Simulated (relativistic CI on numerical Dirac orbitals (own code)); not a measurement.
## Slater and spin-orbit integrals, Og CXIV

These numbers are calculated, not measured: Dirac-Coulomb-Breit CI, separate exchange-only KLI orbitals for each configuration, QED by a radiative potential, unscaled Slater integrals (own radial code, finite nucleus).

Slater integrals F^k, G^k are unscaled and averaged over j, outside the closed core 1s2; ζ comes from projecting the Hamiltonian with its Breit term on Σ l·s of the shell.

- 2s²2p: ζ(2p) = 8.3887e+07 cm⁻¹; <r>(2p) = 0.03559, <r^2>(2p) = 0.001621 (bohr units).
- 2s2p²: F^2(2p,2p) = 2.4297e+06, G^1(2s,2p) = 2.8738e+06, ζ(2p) = 8.3944e+07 cm⁻¹; <r>(2s) = 0.03516, <r^2>(2s) = 0.001538, <r>(2p) = 0.03559, <r^2>(2p) = 0.001621 (bohr units).
- 2p³: F^2(2p,2p) = 2.4286e+06, ζ(2p) = 8.4002e+07 cm⁻¹; <r>(2p) = 0.03561, <r^2>(2p) = 0.001623 (bohr units).

Averages of the first 10 configurations, taken without configuration mixing, which lowers the lowest level and can move excited configurations by several eV; other configurations of the list can lie among them:

| Configuration | Parity | States | Average energy above the lowest level (eV) |
| --- | --- | --- | --- |
| 2s²2p | odd | 6 | 10392.0 |
| 2s2p² | even | 30 | 21073.3 |
| 2p³ | odd | 20 | 31885.0 |
| 2s²3s | even | 2 | 36661.5 |
| 2s²3p | odd | 6 | 39842.3 |
| 2s²3d | even | 10 | 41980.7 |
| 2p²3s | even | 30 | 58100.4 |
| 2s2p3s | odd | 24 | 47315.6 |
| 2p²3p | odd | 90 | 61245.2 |
| 2s²4s | even | 2 | 48712.8 |

Run time: the run behind this took 0.99 s of wall time on one thread (processor not recorded).
